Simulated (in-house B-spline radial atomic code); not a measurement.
Ionisation energies along the 66-electron series, configuration [Kr] 4d10 4f14 5s2 5p4, as differences of self-consistent energies. NIST's values go from ground level to ground level; the uncertainty of those that are theory runs from under 0.1 % in few-electron ions to several per cent in heavy many-electron ones. Computed with a B-spline radial code for spherical atoms: non-relativistic Hartree-Fock, average of the configuration, point nuclei.

For ions that NIST doesn't list, the configuration is carried over from the isoelectronic series.

This level leaves out relativity, spin-orbit splitting included, which matters for heavy ions.

```
  ion     configuration after  ionisation energy (eV)  IE/(q+1)² (eV)  -ε less Coulomb ΔSCF (eV)  tabulated value (eV)  computed minus tabulated (eV)
Ra22+  [Kr] 4d10 4f14 5s2 5p3                   602.3          1.1386                    0.46526                   630                          -27.7
Ac23+  [Kr] 4d10 4f14 5s2 5p3                   642.9          1.1162                     0.4643                   670                          -27.1
Th24+  [Kr] 4d10 4f14 5s2 5p3                       ?               ?                          ?                     ?                              ?
Pa25+  [Kr] 4d10 4f14 5s2 5p3                   727.5          1.0762                    0.46297                   760                          -32.5
 U26+  [Kr] 4d10 4f14 5s2 5p3                   771.5          1.0583                    0.46257                   800                          -28.5
Np27+  [Kr] 4d10 4f14 5s2 5p3                   816.7          1.0417                    0.46229                   850                          -33.3
Pu28+  [Kr] 4d10 4f14 5s2 5p3                   862.9          1.0261                    0.46214                   890                          -27.1
Am29+  [Kr] 4d10 4f14 5s2 5p3                   910.3          1.0114                    0.46209                   940                          -29.7
Cm30+  [Kr] 4d10 4f14 5s2 5p3                   958.8          0.9977                    0.46213                   990                          -31.2
Bk31+  [Kr] 4d10 4f14 5s2 5p3                  1008.4         0.98478                    0.46224                  1040                          -31.6
Cf32+  [Kr] 4d10 4f14 5s2 5p3                       ?               ?                          ?                     ?                              ?
Es33+  [Kr] 4d10 4f14 5s2 5p3                       ?               ?                          ?                     ?                              ?
Fm34+  [Kr] 4d10 4f14 5s2 5p3                  1164.0         0.95019                    0.46296                  1190                          -26.0
Md35+  [Kr] 4d10 4f14 5s2 5p3                  1218.1         0.93987                    0.46329                  1250                          -31.9
No36+  [Kr] 4d10 4f14 5s2 5p3                  1273.3         0.93007                    0.46367                  1300                          -26.7
Lr37+  [Kr] 4d10 4f14 5s2 5p3                  1329.6         0.92076                    0.46408                  1360                          -30.4
Rf38+  [Kr] 4d10 4f14 5s2 5p3                  1387.0          0.9119                    0.46452                     -                              -
Db39+  [Kr] 4d10 4f14 5s2 5p3                  1445.5         0.90345                    0.46498                     -                              -
Sg40+  [Kr] 4d10 4f14 5s2 5p3                  1505.2          0.8954                    0.46547                     -                              -
Bh41+  [Kr] 4d10 4f14 5s2 5p3                  1565.9          0.8877                    0.46598                     -                              -
```

Fill in the row of Th24+.

ionisation energy (eV): 684.7; IE/(q+1)² (eV): 1.0955; -ε less Coulomb ΔSCF (eV): 0.46355; tabulated value (eV): 720; computed minus tabulated (eV): -35.3.

Fill in the row of Cf32+.

ionisation energy (eV): 1059.2; IE/(q+1)² (eV): 0.97259; -ε less Coulomb ΔSCF (eV): 0.46242; tabulated value (eV): 1090; computed minus tabulated (eV): -30.8.

Fill in the row of Es33+.

ionisation energy (eV): 1111.0; IE/(q+1)² (eV): 0.96108; -ε less Coulomb ΔSCF (eV): 0.46266; tabulated value (eV): 1140; computed minus tabulated (eV): -29.0.

Time and hardware: 40 timed runs behind this needed 0.06 to 0.25 s of wall time each (median 0.11 s), on one thread (processor not recorded).
